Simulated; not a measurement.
Initial-state core-level shifts of the seaborgium ion Sg+ when its valence configuration changes from [Rn] 5f14 6d3 7s2. Calculated with a radial shooting solver on a logarithmic mesh with Libxc functionals: Dirac Kohn-Sham, LDA (Slater exchange, Perdew-Wang correlation), spin-unpolarised, spherical densities, finite nucleus; open shells fill j = l - 1/2 first; Fermi nuclear charge, rms radius 5.97 fm (estimated from 0.836 A^(1/3) + 0.57 fm). Shifts are changes of the shell-averaged eigenvalues in eV (positive: less bound); the change of the density at the nucleus, which sets a Mossbauer isomer shift, is in e/bohr^3, on a base of 2.043e+07.

valence                    1s       2p       4d       5p  density at nucleus
5f14 6d4 7s1           +1.760   +1.862   +1.828   +1.834                -888
5f14 6d3 7s1.5 7p0.5   -0.574   -0.570   -0.573   -0.572                -341
5f14 6d2.5 7s2 7p0.5   -1.516   -1.568   -1.550   -1.551                +137
5f14 6d3 7s1 7p1       -1.137   -1.129   -1.136   -1.134                -691
5f13 6d4 7s2           -6.533   -6.929   -7.404   -6.894                +528
5f14 6d2 7s2 7p1       -3.061   -3.169   -3.130   -3.130                +284
5f12 6d5 7s2          -13.706  -14.513  -15.445  -14.324               +1105
5f14 6d4 7p1           +0.631   +0.745   +0.702   +0.711               -1570
5f12 6d6 7s1          -12.169  -12.849  -13.796  -12.678                +128

Cost: 10 timed runs behind this took 0.18 to 0.2 s of wall time each (median 0.2 s), on one thread (processor not recorded).
